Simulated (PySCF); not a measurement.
Precursor series Hf N(CH3)2-H. Gas-phase values, no solvent. One relaxed conformer stands for each flexible species; it need not be the lowest.

These are PySCF with TPSSh-D3(BJ)/def2-TZVP // r2SCAN-D4/def2-SVP values and carry that method's errors. 

```csv
species,LUMO (eV),HOMO (eV)
0 of 4 N(CH3)2 replaced by H ([Hf(N(CH3)2)4]),-0.02,-5.09
2 of 4 N(CH3)2 replaced by H ([Hf(N(CH3)2)2(H)2]),(withheld),-5.91
3 of 4 N(CH3)2 replaced by H ([Hf(N(CH3)2)(H)3]),-1.78,-6.38
4 of 4 N(CH3)2 replaced by H ([Hf(H)4]),-2.47,(withheld)
```

Some entries are withheld; supply them.


- 2 of 4 N(CH3)2 replaced by H ([Hf(N(CH3)2)2(H)2]), LUMO (eV): -1.02
- 4 of 4 N(CH3)2 replaced by H ([Hf(H)4]), HOMO (eV): -7.89
